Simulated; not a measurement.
Program: an electronic-structure code.

input.yaml

```yaml
crystal:
  periodic: [false, false, false]
  atoms:
    - { symbol: C, position_ang: [-1.382884, -0.443775, 1.364677] }
    - { symbol: "N", position_ang: [0.048826, -0.165634, 1.377585] }
    - { symbol: Si, position_ang: [1.133341, -0.088058, 0.034353] }
    - { symbol: O, position_ang: [1.701614, -1.538852, -0.595823] }
    - { symbol: Si, position_ang: [0.142704, 1.182679, -1.685831] }
    - { symbol: H, position_ang: [-1.799093, -0.188424, 0.384075] }
    - { symbol: H, position_ang: [-1.622149, -1.500258, 1.560759] }
    - { symbol: H, position_ang: [-1.911199, 0.166096, 2.10947] }
    - { symbol: H, position_ang: [0.473735, -0.327304, 2.285025] }
    - { symbol: H, position_ang: [2.370587, 0.536201, 0.562575] }
    - { symbol: H, position_ang: [1.067374, -2.070993, -1.096297] }
    - { symbol: H, position_ang: [1.115698, 1.391673, -2.795689] }
    - { symbol: H, position_ang: [-0.303783, 2.520243, -1.202294] }
    - { symbol: H, position_ang: [-1.047772, 0.497206, -2.273784] }
basis:
  gaussian: { orbitals: "6-31G*" }
hamiltonian:
  xc: b3lyp
neb:
  order_check: false
  images: 5
  f_tol: 0.05
  max_iterations: 8
  final_atoms:
    - { symbol: C, position: [-1.41684514, -0.41488184, 1.23992908] }
    - { symbol: "N", position: [-0.01301033, -0.05631881, 1.43547723] }
    - { symbol: Si, position: [1.2101613, 0.76009979, 0.49156657] }
    - { symbol: O, position: [1.86552378, -1.22884502, -0.77237205] }
    - { symbol: Si, position: [0.00185932, 1.34408721, -1.51701556] }
    - { symbol: H, position: [-1.70411611, -0.22496573, 0.20306422] }
    - { symbol: H, position: [-1.5980208, -1.47942021, 1.45055058] }
    - { symbol: H, position: [-2.08107763, 0.1723803, 1.88986537] }
    - { symbol: H, position: [0.28645317, -0.25170778, 2.38686141] }
    - { symbol: H, position: [2.79486005, -1.32421084, -0.50690623] }
    - { symbol: H, position: [1.38016766, -1.88797882, -0.24808899] }
    - { symbol: H, position: [1.00033381, 1.65324194, -2.58515146] }
    - { symbol: H, position: [-0.81330167, 2.58905894, -1.34067251] }
    - { symbol: H, position: [-0.92598841, 0.32026087, -2.09830663] }
  initial_path: idpp
```

Command:

```bash
$ dft run input.yaml --threads 2 --pin off --max-ram 3072MiB --backend cpu --events-out ev --progress --plain --runs-dir out
```

Question: What does the program answer?

Answer: The input was rejected before any iteration.

```
Error: 14 input errors — fix all and re-run
  1. invalid value for `neb.final_atoms`: atom 0 takes position alone, and under basis.gaussian position_ang alone
  2. invalid value for `neb.final_atoms`: atom 1 takes position alone, and under basis.gaussian position_ang alone
  3. invalid value for `neb.final_atoms`: atom 2 takes position alone, and under basis.gaussian position_ang alone
  4. invalid value for `neb.final_atoms`: atom 3 takes position alone, and under basis.gaussian position_ang alone
  5. invalid value for `neb.final_atoms`: atom 4 takes position alone, and under basis.gaussian position_ang alone
  6. invalid value for `neb.final_atoms`: atom 5 takes position alone, and under basis.gaussian position_ang alone
  7. invalid value for `neb.final_atoms`: atom 6 takes position alone, and under basis.gaussian position_ang alone
[...]
 12. invalid value for `neb.final_atoms`: atom 11 takes position alone, and under basis.gaussian position_ang alone
 13. invalid value for `neb.final_atoms`: atom 12 takes position alone, and under basis.gaussian position_ang alone
 14. invalid value for `neb.final_atoms`: atom 13 takes position alone, and under basis.gaussian position_ang alone
```

Cost: the B3LYP/6-31G* path search behind this (14 atoms in its input) lasted 0.04 s of wall time on 2 threads of AMD EPYC 7B13 (Zen 3). The host was shared, and the program was a development build.
